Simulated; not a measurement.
Isolated molecules relaxed with PBE0-D4/def2-TZVP; ΔE leaves out vibrations. CCSD(T)/CBS is the MP2 limit (def2-TZVPP, def2-QZVPP) plus CCSD(T) − MP2 in def2-TZVPP, frozen cores. Functionals use def2-TZVPP. One conformer a species, not always the lowest.

`C#C[SiH](O)F` + `F[Si](F)(Cl)S[SiH2]Cl` → `O[SiH](F)S[SiH2]Cl` + `C#C[Si](F)(F)Cl`  (redistribution)

Problem. Is it downhill or uphill in electronic energy at CCSD(T)/CBS, and by how much? (Best estimate.)

Solution. The calculation gave: Downhill: ΔE = -1.8 kcal/mol.

Problem. What do these levels give: r2SCAN-D4, ωB97M-V, B2PLYP, PBE, r2SCAN, PBE0, HF/def2-TZVPP, SCS-MP2/def2-TZVPP, CCSD/def2-TZVPP, CCSD(T)/def2-TZVPP, MP2/def2-QZVPP, CCSD/CBS(def2)? (Estimate.)

Solution. Computed: r2SCAN-D4 -1.9, ωB97M-V -1.5, B2PLYP -2.1, PBE -2.0, r2SCAN -2.0, PBE0 -2.0, HF/def2-TZVPP -2.4, SCS-MP2/def2-TZVPP -2.0, CCSD/def2-TZVPP -2.1, CCSD(T)/def2-TZVPP -2.0, MP2/def2-QZVPP -1.8, CCSD/CBS(def2) -1.9 kcal/mol.

Largest T1 diagnostic among the species: 0.013.

The D4 term adds +0.8 kcal/mol with B3LYP and +0.5 kcal/mol with PBE0; it sums over pairs of atoms, weighted by their polarisabilities, and B3LYP, whose exchange is more repulsive, gets the larger term.

B3LYP here is the variant with VWN-RPA as its local correlation; programs differ in this.

Wall-clock times of runs on species here (7 to 10 atoms): PBE0-D4/def2-TZVPP single point (4 runs), 2.1 to 8 s each on 2 to 4 threads, plus one NVIDIA H100 GPU for 2 of the runs; PBE0-D4/def2-TZVP vibrational analysis (2 runs), 84 s to 2.5 min each on 2 to 4 threads. They ran on various AMD EPYC and Arm Neoverse processors. The hosts and some GPUs were shared with other jobs. The program was a development build.
